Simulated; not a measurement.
All-electron atom: Si IV in [Ne] 4f1 (not the ground configuration). Calculated with a radial shooting solver on a logarithmic mesh with Libxc functionals: Dirac Kohn-Sham, SOGGA, spin-unpolarised, spherical densities, finite nucleus; open shells fill j = l - 1/2 first; Fermi nuclear charge, rms radius 3.1224 fm.

Unscreened Slater integrals over Kohn-Sham orbitals (hartree). Large and small components are both included. Empty in this configuration: 4f7/2.

\begin{tabular}{lr}
integral & value \\ \hline
F0(4f5/2,4f5/2) & 0.20057 \\
F2(4f5/2,4f5/2) & 0.11277 \\
F4(4f5/2,4f5/2) & 0.075528 \\
F0(4f5/2,2p3/2) & 0.24935 \\
F2(4f5/2,2p3/2) & 0.0083961 \\
G2(4f5/2,2p3/2) & 0.00039049 \\
G4(4f5/2,2p3/2) & 0.00024989 \\
F0(4f5/2,2p1/2) & 0.24935 \\
G2(4f5/2,2p1/2) & 0.00038411 \\
F0(4f5/2,2s1/2) & 0.24935 \\
G3(4f5/2,2s1/2) & 0.00026487 \\
F0(4f5/2,4f7/2) & 0.20056 \\
F2(4f5/2,4f7/2) & 0.11277 \\
F4(4f5/2,4f7/2) & 0.075528 \\
G2(4f5/2,4f7/2) & 0.11276 \\
G4(4f5/2,4f7/2) & 0.075524 \\
G6(4f5/2,4f7/2) & 0.055958 \\
F0(2p3/2,2p3/2) & 1.7275 \\
F2(2p3/2,2p3/2) & 0.79388 \\
F0(2p3/2,2p1/2) & 1.7310 \\
G2(2p3/2,2p1/2) & 0.79432 \\
F0(2p3/2,2s1/2) & 1.6537 \\
G1(2p3/2,2s1/2) & 0.98681 \\
F0(2p3/2,4f7/2) & 0.24934 \\
F2(2p3/2,4f7/2) & 0.0083947 \\
G2(2p3/2,4f7/2) & 0.00039059 \\
G4(2p3/2,4f7/2) & 0.00024996 \\
F0(2p1/2,2p1/2) & 1.7345 \\
F0(2p1/2,2s1/2) & 1.6566 \\
G1(2p1/2,2s1/2) & 0.98685 \\
F0(2p1/2,4f7/2) & 0.24934 \\
G4(2p1/2,4f7/2) & 0.00024573 \\
F0(2s1/2,2s1/2) & 1.6058 \\
F0(2s1/2,4f7/2) & 0.24934 \\
G3(2s1/2,4f7/2) & 0.00026491 \\
F0(4f7/2,4f7/2) & 0.20056 \\
F2(4f7/2,4f7/2) & 0.11276 \\
F4(4f7/2,4f7/2) & 0.075528 \\
F6(4f7/2,4f7/2) & 0.055961 \\
\end{tabular}

Run time: the run behind this took 0.1 s on one thread (processor not recorded).
